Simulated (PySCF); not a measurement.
PySCF job for MgCl, SMILES [Mg+][Cl], charge +1, M06-2X/def2-TZVPD. Coordinates come from a PBE0-D3(BJ)/def2-TZVPD optimisation. The spin state was assumed, not searched.

```python
import numpy as np
from pyscf import gto, scf, dft, lo
from pyscf.data import radii
from pyscf.prop.polarizability import rks as pol

mol = gto.M(
    atom='''
    Mg    0.00000000    0.00000000   -1.23569442
    Cl    0.00000000    0.00000000    0.87225489
    ''',
    basis='def2-TZVPD',
    charge=1,
    spin=0,
    symmetry=True,
    symmetry_subgroup='C2v',
    max_memory=1600,
    verbose=4,
)
mf = dft.RKS(mol, xc='m06-2x').density_fit(auxbasis='def2-universal-jkfit')
mf.grids.level = 4
mf.conv_tol = 1e-10
mf.max_cycle = 100
mf.kernel()
mf.analyze()

# [left out here: the lines that compute and print the populations, bond orders and multipoles]
```

Program output:

```
PySCF version 2.14.0

[INPUT] verbose = 4
[INPUT] num. atoms = 2
[INPUT] num. electrons = 28
[INPUT] charge = 1
[INPUT] spin (= nelec alpha-beta = 2S) = 0
[INPUT] symmetry True subgroup C2v
[INPUT] Mole.unit = angstrom
[INPUT] Symbol           X                Y                Z      unit          X                Y                Z       unit  Magmom
[INPUT]  1 Mg     0.000000000000   0.000000000000  -1.235694420000 AA    0.000000000000   0.000000000000  -2.335124027453 Bohr   0.0
[INPUT]  2 Cl     0.000000000000   0.000000000000   0.872254890000 AA    0.000000000000   0.000000000000   1.648322852913 Bohr   0.0

nuclear repulsion = 51.2119292980911
point group symmetry = Coov, use subgroup C2v
symmetry origin: [0.00000000e+00 0.00000000e+00 5.86466746e-09]
symmetry axis x: [1. 0. 0.]
symmetry axis y: [0. 1. 0.]
symmetry axis z: [0. 0. 1.]
num. orbitals of irrep A1 = 36
num. orbitals of irrep A2 = 7
num. orbitals of irrep B1 = 19
num. orbitals of irrep B2 = 19
number of shells = 29
number of NR pGTOs = 128
number of NR cGTOs = 81
basis = def2-TZVPD
ecp = {}


******** <class 'pyscf.df.df_jk.DFSymAdaptedRKS'> ********
method = DFSymAdaptedRKS
initial guess = minao
damping factor = 0
level_shift factor = 0
DIIS = <class 'pyscf.scf.diis.CDIIS'>
diis_start_cycle = 1
diis_space = 8
diis_damp = 0
SCF conv_tol = 1e-10
SCF conv_tol_grad = None
SCF max_cycles = 100
direct_scf = False
XC library pyscf.dft.libxc version 7.1.2
    S. Lehtola, C. Steigemann, M. J. T. Oliveira, and M. A. L. Marques,  SoftwareX 7, 1–5 (2018)
XC functionals = m06-2x
    Y. Zhao and D. G. Truhlar,  Theor. Chem. Acc. 120, 215 (2008)
    Y. Zhao and D. G. Truhlar,  Theor. Chem. Acc. 120, 215 (2008)
radial grids:
    Treutler-Ahlrichs [JCP 102, 346 (1995); DOI:10.1063/1.469408] (M4) radial grids

becke partition: Becke, JCP 88, 2547 (1988); DOI:10.1063/1.454033
pruning grids: <function nwchem_prune>
grids dens level: 4
symmetrized grids: True
atomic radii adjust function: <function treutler_atomic_radii_adjust>
small_rho_cutoff = 0
Freeze 0 electrons in irreps []
    28 free electrons in irreps A1 A2 B1 B2
Set gradient conv threshold to 1e-05
Initial guess from minao.
tot grids = 56648
******** <class 'pyscf.df.df.DF'> ********
auxbasis = def2-universal-jkfit
init E= -660.360586055827
HOMO (B1) = -0.42728914703491  LUMO (A1) = -0.168955340875424  gap/eV = 7.02962
cycle= 1 E= -659.978234518481  delta_E= 0.382  |g|= 0.319  |ddm|= 1.55
HOMO (B1) = -0.504237767535987  LUMO (A1) = -0.345963359692842  gap/eV = 4.30687
cycle= 2 E= -659.987507014276  delta_E= -0.00927  |g|= 0.318  |ddm|= 0.914
HOMO (B1) = -0.561884898197569  LUMO (A1) = -0.327596375379404  gap/eV = 6.37532
cycle= 3 E= -660.013810337596  delta_E= -0.0263  |g|= 0.0278  |ddm|= 0.397
HOMO (B1) = -0.557428416058837  LUMO (A1) = -0.322114643080891  gap/eV = 6.40321
cycle= 4 E= -660.013931968829  delta_E= -0.000122  |g|= 0.00734  |ddm|= 0.0292
HOMO (B1) = -0.558501092996339  LUMO (A1) = -0.322291089795744  gap/eV = 6.42760
cycle= 5 E= -660.013943546414  delta_E= -1.16e-05  |g|= 0.00163  |ddm|= 0.00847
HOMO (B2) = -0.557997626758763  LUMO (A1) = -0.3225938251427  gap/eV = 6.40566
cycle= 6 E= -660.013944545204  delta_E= -9.99e-07  |g|= 0.000411  |ddm|= 0.00317
HOMO (B1) = -0.55801177261073  LUMO (A1) = -0.322734951638285  gap/eV = 6.40221
cycle= 7 E= -660.013944635015  delta_E= -8.98e-08  |g|= 0.000127  |ddm|= 0.000857
HOMO (B2) = -0.558003577623962  LUMO (A1) = -0.322755923202251  gap/eV = 6.40141
cycle= 8 E= -660.013944646761  delta_E= -1.17e-08  |g|= 2.5e-05  |ddm|= 0.000437
HOMO (B2) = -0.557996562778742  LUMO (A1) = -0.322758085008669  gap/eV = 6.40117
cycle= 9 E= -660.013944647156  delta_E= -3.94e-10  |g|= 2.29e-06  |ddm|= 6.49e-05
HOMO (B1) = -0.557997115757045  LUMO (A1) = -0.322758270388668  gap/eV = 6.40118
cycle= 10 E= -660.013944647159  delta_E= -3.52e-12  |g|= 4.04e-07  |ddm|= 4.55e-06
HOMO (B1) = -0.557996984037453  LUMO (A1) = -0.322758258558334  gap/eV = 6.40117
Extra cycle  E= -660.013944647157  delta_E= 2.16e-12  |g|= 2.07e-07  |ddm|= 5.57e-07
converged SCF energy = -660.013944647157
**** SCF Summaries ****
Total Energy =                        -660.013944647157018
Nuclear Repulsion Energy =              51.211929298091150
One-electron Energy =                -1010.708352338117265
Two-electron Energy =                  299.482478392869098
Two-electron Coulomb Energy =          344.043783150236607
DFT Exchange-Correlation Energy =      -44.561304757367481
HOMO-LUMO gap [eV] =                     6.401171765865124
Wave-function symmetry = A1
occupancy for each irrep:     A1   A2   B1   B2
                               8    0    3    3
**** MO energy ****
MO #1 (A1 #1), energy= -102.79889516409 occ= 2
MO #2 (A1 #2), energy= -47.9335927902772 occ= 2
MO #3 (A1 #3), energy= -9.96205286423622 occ= 2
MO #4 (A1 #4), energy= -7.68203486877282 occ= 2
MO #5 (B1 #1), energy= -7.67964997058986 occ= 2
MO #6 (B2 #1), energy= -7.67964997058986 occ= 2
MO #7 (A1 #5), energy= -3.68023894729297 occ= 2
MO #8 (B1 #2), energy= -2.37155990470141 occ= 2
MO #9 (B2 #2), energy= -2.37155990470141 occ= 2
MO #10 (A1 #6), energy= -2.37004296499717 occ= 2
MO #11 (A1 #7), energy= -1.06360054011298 occ= 2
MO #12 (A1 #8), energy= -0.603973492394712 occ= 2
MO #13 (B1 #3), energy= -0.557996984037453 occ= 2
MO #14 (B2 #3), energy= -0.557996984037455 occ= 2
MO #15 (A1 #9), energy= -0.322758258558334 occ= 0
MO #16 (B1 #4), energy= -0.203222020144954 occ= 0
MO #17 (B2 #4), energy= -0.203222020144953 occ= 0
MO #18 (A1 #10), energy= -0.149788665046874 occ= 0
MO #19 (A1 #11), energy= -0.103443876363905 occ= 0
MO #20 (B1 #5), energy= -0.0749358160176925 occ= 0
MO #21 (B2 #5), energy= -0.0749358160176872 occ= 0
MO #22 (A2 #1), energy= -0.0696298558255317 occ= 0
MO #23 (A1 #12), energy= -0.0696298481342598 occ= 0
MO #24 (A1 #13), energy= -0.0602037103032519 occ= 0
MO #25 (B1 #6), energy= -0.0466159583405457 occ= 0
MO #26 (B2 #6), energy= -0.0466159583405403 occ= 0
MO #27 (A1 #14), energy= -0.0315839955272565 occ= 0
MO #28 (B1 #7), energy= -0.0111582693878987 occ= 0
MO #29 (B2 #7), energy= -0.0111582693878916 occ= 0
MO #30 (A1 #15), energy= 0.0460790120344896 occ= 0
MO #31 (A2 #2), energy= 0.0917861955689896 occ= 0
MO #32 (A1 #16), energy= 0.0917864152687992 occ= 0
MO #33 (A1 #17), energy= 0.0996966471069088 occ= 0
MO #34 (B1 #8), energy= 0.116827212905743 occ= 0
MO #35 (B2 #8), energy= 0.116827212905743 occ= 0
MO #36 (A1 #18), energy= 0.125894441107203 occ= 0
MO #37 (B1 #9), energy= 0.189599208952952 occ= 0
MO #38 (B2 #9), energy= 0.189599208952957 occ= 0
MO #39 (A1 #19), energy= 0.224651655105092 occ= 0
MO #40 (B1 #10), energy= 0.356627317998708 occ= 0
MO #41 (B2 #10), energy= 0.356627317998711 occ= 0
MO #42 (A2 #3), energy= 0.357949377769267 occ= 0
MO #43 (A1 #20), energy= 0.357950623062212 occ= 0
MO #44 (A1 #21), energy= 0.415818774459147 occ= 0
MO #45 (B1 #11), energy= 0.444181508726414 occ= 0
MO #46 (B2 #11), energy= 0.444181508726411 occ= 0
MO #47 (A1 #22), energy= 0.505966610594268 occ= 0
MO #48 (A2 #4), energy= 0.505967027166325 occ= 0
MO #49 (A1 #23), energy= 0.552185475646763 occ= 0
MO #50 (B1 #12), energy= 0.585728194895765 occ= 0
MO #51 (B2 #12), energy= 0.585728194895763 occ= 0
MO #52 (A1 #24), energy= 0.724229785721999 occ= 0
MO #53 (A1 #25), energy= 1.03173702077711 occ= 0
MO #54 (B1 #13), energy= 1.60777480627387 occ= 0
MO #55 (B2 #13), energy= 1.60777480627386 occ= 0
MO #56 (A1 #26), energy= 1.67850278897588 occ= 0
MO #57 (A2 #5), energy= 1.80173408851136 occ= 0
MO #58 (A1 #27), energy= 1.80174029297619 occ= 0
MO #59 (B1 #14), energy= 1.8499944890742 occ= 0
MO #60 (B2 #14), energy= 1.84999448907419 occ= 0
MO #61 (A1 #28), energy= 1.87776639809534 occ= 0
MO #62 (A1 #29), energy= 1.95309289000394 occ= 0
MO #63 (A2 #6), energy= 1.9531018067307 occ= 0
MO #64 (B1 #15), energy= 1.96378454859681 occ= 0
MO #65 (B2 #15), energy= 1.9637845485968 occ= 0
MO #66 (B1 #16), energy= 2.0336374888133 occ= 0
MO #67 (B2 #16), energy= 2.0336374888133 occ= 0
MO #68 (B1 #17), energy= 2.19491086764176 occ= 0
MO #69 (B2 #17), energy= 2.19491086764174 occ= 0
MO #70 (A1 #30), energy= 2.2736052111917 occ= 0
MO #71 (A1 #31), energy= 2.40610188788551 occ= 0
MO #72 (A1 #32), energy= 4.41472728812205 occ= 0
MO #73 (A1 #33), energy= 6.24147885629831 occ= 0
MO #74 (A2 #7), energy= 6.24147938396274 occ= 0
MO #75 (B1 #18), energy= 6.26655074340461 occ= 0
MO #76 (B2 #18), energy= 6.26655074340461 occ= 0
MO #77 (A1 #34), energy= 6.34456705647 occ= 0
MO #78 (B1 #19), energy= 10.7098053695056 occ= 0
MO #79 (B2 #19), energy= 10.7098053695056 occ= 0
MO #80 (A1 #35), energy= 10.8262425857073 occ= 0
MO #81 (A1 #36), energy= 24.9086212336554 occ= 0
 ** Mulliken pop on meta-lowdin orthogonal AOs  **
 ** Mulliken pop  **
pop of  0 Mg 1s           1.99999
pop of  0 Mg 2s           1.99974
pop of  0 Mg 3s           0.29892
pop of  0 Mg 4s           0.00919
pop of  0 Mg 5s           0.00028
pop of  0 Mg 2px          1.99994
pop of  0 Mg 2py          1.99994
pop of  0 Mg 2pz          1.99986
pop of  0 Mg 3px          0.01185
pop of  0 Mg 3py          0.01185
pop of  0 Mg 3pz          0.00729
pop of  0 Mg 4px          0.00143
pop of  0 Mg 4py          0.00143
pop of  0 Mg 4pz          0.00258
pop of  0 Mg 5px          0.00355
pop of  0 Mg 5py          0.00355
pop of  0 Mg 5pz          0.00093
pop of  0 Mg 6px          0.00013
pop of  0 Mg 6py          0.00013
pop of  0 Mg 6pz          0.00156
pop of  0 Mg 3dxy         0.00000
pop of  0 Mg 3dyz         0.00087
pop of  0 Mg 3dz^2        0.00046
pop of  0 Mg 3dxz         0.00087
pop of  0 Mg 3dx2-y2      0.00000
pop of  0 Mg 4dxy         0.00000
pop of  0 Mg 4dyz         0.00223
pop of  0 Mg 4dz^2        0.00048
pop of  0 Mg 4dxz         0.00223
pop of  0 Mg 4dx2-y2      0.00000
pop of  0 Mg 5dxy         0.00000
pop of  0 Mg 5dyz         0.00193
pop of  0 Mg 5dz^2        0.00036
pop of  0 Mg 5dxz         0.00193
pop of  0 Mg 5dx2-y2      0.00000
pop of  1 Cl 1s           1.99999
pop of  1 Cl 2s           1.99975
pop of  1 Cl 3s           1.94415
pop of  1 Cl 4s           0.00087
pop of  1 Cl 5s           0.00043
pop of  1 Cl 6s           0.00032
pop of  1 Cl 2px          1.99998
pop of  1 Cl 2py          1.99998
pop of  1 Cl 2pz          1.99997
pop of  1 Cl 3px          1.96026
pop of  1 Cl 3py          1.96026
pop of  1 Cl 3pz          1.71214
pop of  1 Cl 4px          0.00170
pop of  1 Cl 4py          0.00170
pop of  1 Cl 4pz          0.00015
pop of  1 Cl 5px          0.00001
pop of  1 Cl 5py          0.00001
pop of  1 Cl 5pz          0.00192
pop of  1 Cl 6px          0.00021
pop of  1 Cl 6py          0.00021
pop of  1 Cl 6pz          0.00121
pop of  1 Cl 7px          0.00006
pop of  1 Cl 7py          0.00006
pop of  1 Cl 7pz          0.00049
pop of  1 Cl 3dxy         0.00000
pop of  1 Cl 3dyz         0.00923
pop of  1 Cl 3dz^2        0.01383
pop of  1 Cl 3dxz         0.00923
pop of  1 Cl 3dx2-y2      0.00000
pop of  1 Cl 4dxy         0.00000
pop of  1 Cl 4dyz         0.00452
pop of  1 Cl 4dz^2        0.00235
pop of  1 Cl 4dxz         0.00452
pop of  1 Cl 4dx2-y2      0.00000
pop of  1 Cl 5dxy         0.00000
pop of  1 Cl 5dyz         0.00172
pop of  1 Cl 5dz^2        0.00009
pop of  1 Cl 5dxz         0.00172
pop of  1 Cl 5dx2-y2      0.00000
pop of  1 Cl 4f-3         0.00000
pop of  1 Cl 4f-2         0.00000
pop of  1 Cl 4f-1         0.00038
pop of  1 Cl 4f+0         0.00069
pop of  1 Cl 4f+1         0.00038
pop of  1 Cl 4f+2         0.00000
pop of  1 Cl 4f+3         0.00000
 [note: PySCF takes these on meta-Lowdin orbitals]
 ** Mulliken atomic charges  **
charge of    0Mg =      1.63452
charge of    1Cl =     -0.63452

WARN: System has nonzero charge 1; the dipole moment is origin-dependent.
Location of origin: [0. 0. 0.]

Dipole moment(X, Y, Z, Debye):  0.00000,  0.00000, -10.30177
Mulliken charges [ 1.203 -0.203] spin [0. 0.]
lowdin charges [ 1.041 -0.041] spin [0. 0.]
meta_lowdin charges [ 1.6345 -0.6345] spin [0. 0.]
IAO charges [ 1.6951 -0.6951] spin [0. 0.]
bond order Mg1-Cl2: Mayer 1.152, Wiberg (Lowdin) 1.769
dipole / D [  0.       0.     -10.3018] traceless quadrupole (Buckingham) / D A [[-8.1221  0.      0.    ]
 [ 0.     -8.1221  0.    ]
 [ 0.      0.     16.2442]]
ESP charges [ 1.4354 -0.4354]
Isotropic polarizability 27.1842142432
Polarizability anisotropy 12.0408603114
```

The calculation finished and met its thresholds.

Cost: roughly 16 core-seconds.
